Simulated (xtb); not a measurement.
H$_{12}$O$_{6}$Zn, charge +2, singlet, geometry from GFN2-xTB (such geometries of metal compounds can be far from the true shape).

Input for xtb:
```
$ xtb mol.xyz --gfn 1 --chrg 2 --gbsa water --json

# file mol.xyz
19

Zn    -0.00000000    -0.00000000     0.00000000
O     -0.68794774     1.64064429    -0.92214038
H     -1.49271480     1.70775651    -1.44990447
H     -0.27738361     2.51364239    -0.92277461
O      1.57056726     1.04144287     0.68120766
H      1.61931982     1.52897791     1.51224423
H      2.42176999     1.15066801     0.24051186
O      1.03700290    -0.48888826    -1.64345426
H      1.60028365    -1.26373687    -1.75753068
H      1.06793819     0.00582109    -2.47109831
O     -1.03700290     0.48888826     1.64345426
H     -1.60028365     1.26373687     1.75753068
H     -1.06793819    -0.00582109     2.47109831
O     -1.57056726    -1.04144287    -0.68120766
H     -1.61931982    -1.52897791    -1.51224423
H     -2.42176999    -1.15066801    -0.24051186
O      0.68794774    -1.64064429     0.92214038
H      0.27738361    -2.51364239     0.92277461
H      1.49271480    -1.70775651     1.44990447
```

Estimate the partial charges in atom order that xtb 6.7.1 with GFN1-xTB with GBSA(water) returns for this input.

Zn1 0.93, O2 -0.64, H3 0.41, H4 0.41, O5 -0.64, H6 0.41, H7 0.41, O8 -0.64, H9 0.41, H10 0.41, O11 -0.64, H12 0.41, H13 0.41, O14 -0.64, H15 0.41, H16 0.41, O17 -0.64, H18 0.41, H19 0.41

Predict the HOMO-LUMO gap from GFN1-xTB with GBSA(water).

8.68 eV

Predict the total energy from GFN1-xTB with GBSA(water).

-34.8365 Eh
